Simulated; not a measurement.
The gradient vanishes at this geometry of CH9NSi2 (point group C1).

```xyz
13

Si     1.9969     0.8702    -0.2437
C      0.6355    -0.4420    -0.1290
N     -0.6016     0.1087     0.4303
Si    -2.1677    -0.5414     0.1135
H      3.2811     0.2481    -0.6539
H      1.6269     1.9244    -1.2168
H      2.1745     1.4978     1.0914
H      1.0058    -1.3163     0.4264
H      0.4346    -0.7983    -1.1451
H     -0.4687     0.6082     1.2969
H     -2.3932    -0.5596    -1.3529
H     -2.3717    -1.9373     0.5962
H     -3.1525     0.3373     0.7867
```
Charge 0, spin multiplicity 1.

**Question.** A frequency calculation with B3LYP (VWN5)/def2-TZVP, restricted follows. What does it show?

**Answer.** Minimum. Vibrational wavenumbers (cm⁻¹): 55, 122, 139, 198, 232, 392, 514, 567, 694, 706, 736, 821 (the lowest ones).
